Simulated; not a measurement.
Program: an electronic-structure code. Geometries: PBE0-D4/def2-TZVP. ΔE: electronic, gas phase. CBS: MP2 limit from def2 TZ/QZ plus the TZ coupled-cluster correction, frozen cores. DFT in def2-TZVPP. Each species was taken in one conformer, which may not be the lowest.

Consider the redistribution: `O[Si](O)(F)N[SiH2]Cl` + `C=C[SiH2][SiH2]O` → `C=C[SiH2][Si](O)(O)F` + `O[SiH2]N[SiH2]Cl`.

```
             level  ΔE (eV)
            PBE-D4     0.05
         r2SCAN-D4     0.11
           PBE0-D4     0.10
SCS-MP2/def2-TZVPP     0.08
```

(1) What does CCSD(T)/CBS give? (Best estimate.)

Largest T1 diagnostic among the species: 0.013.

Answers

(1) Computed: +0.08 eV. The listed levels differ from it by -0.03, 0.03, 0.02, 0.00 eV.

From PBE to PBE0 (25 % exact exchange), in def2-TZVPP and without D4, ΔE moves by +0.05 eV. In def2-TZVPP, CCSD(T) changes the Hartree–Fock value by −0.07 eV (the triples alone add −0.02 eV) and MP2 changes it by −0.09 eV.

CCSD(T)/CBS has its own doubt, a few kJ/mol and more with outer-core shells, so smaller differences from it don't rank the levels.

Wall times of runs on species here: PBE0-D4/def2-TZVP relaxation (4 runs), 30 to 90 s each. They ran on 2 to 4 threads of various AMD EPYC and Intel Xeon processors, plus one NVIDIA H100 GPU for 2 of the runs. Shared hosts and GPUs; development build.
